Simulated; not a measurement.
Total energies of [closo-1-(SMe)B5H4]2- (CH7B5S²⁻) from the program at PBE-D4/def2-TZVPD, gas phase (1 Eh = 27.2114 eV = 2625.5 kJ/mol). The reference geometry is relaxed at PBE-D4/def2-SVPD.

Cartesian coordinates in Å:
```
B -1.776 -0.265 0.753
B -0.105 -0.254 1.501
B -0.468 0.413 -0.021
B -1.067 -1.617 1.535
B -0.473 -1.274 -0.006
H -2.961 0.082 0.793
H 0.701 0.197 2.320
S -0.050 1.856 -1.124
C 1.659 1.436 -1.690
H 2.341 1.347 -0.818
H 2.034 2.229 -2.378
H 1.652 0.459 -2.217
H -1.396 -2.563 2.243
H -0.090 -2.047 -0.890
```

| state | geometry | energy (Eh) |
| --- | --- | --- |
| charge -2 singlet | reference | -564.34371 |
| charge -1 doublet | reference | -564.42598 |
| charge -1 doublet | relaxed at PBE-D4/def2-SVPD | -564.43593 |

A multiply charged anion in the gas phase is held together partly by the finite basis. Removing one electron lowers the energy by 2.27 eV at PBE0-D4/def2-TZVPD, so it isn't bound.

Work out the vertical ionisation energy to the doublet.

E(charge -1 doublet) − E(charge -2 singlet) = -564.42598 − (-564.34371) = -0.08227 Eh = -2.24 eV. For comparison, −ε of the highest occupied level is -4.43 eV at this level, 2.19 eV less.

How much does the charge -1 doublet relax, and what is the adiabatic ionisation energy?

Relaxation: -564.42598 − (-564.43593) = 0.00995 Eh = 0.27 eV. Adiabatic ionisation energy: -0.09222 Eh = -2.51 eV, without zero-point energy. 

At PBE-D4/def2-TZVPD the highest occupied level of the charge -2 singlet lies above zero (up to 4.43 eV). By energy differences it is unbound by 2.24 eV (vertical, against the charge -1 doublet, at PBE-D4/def2-TZVPD) and held by the finite basis.

Timing: 3 timed runs behind this (PBE-D4/def2-TZVPD single point; inputs of 14 atoms) took 6.5 to 13 s of wall time each, on 4 threads of Intel Xeon at 2.7 GHz. Launch command: `dft run in.yaml --threads 4 --pin off --events-out ev --progress --plain --max-ram 4787MiB`. The hosts were shared, so the times are rough. The program was a development build.
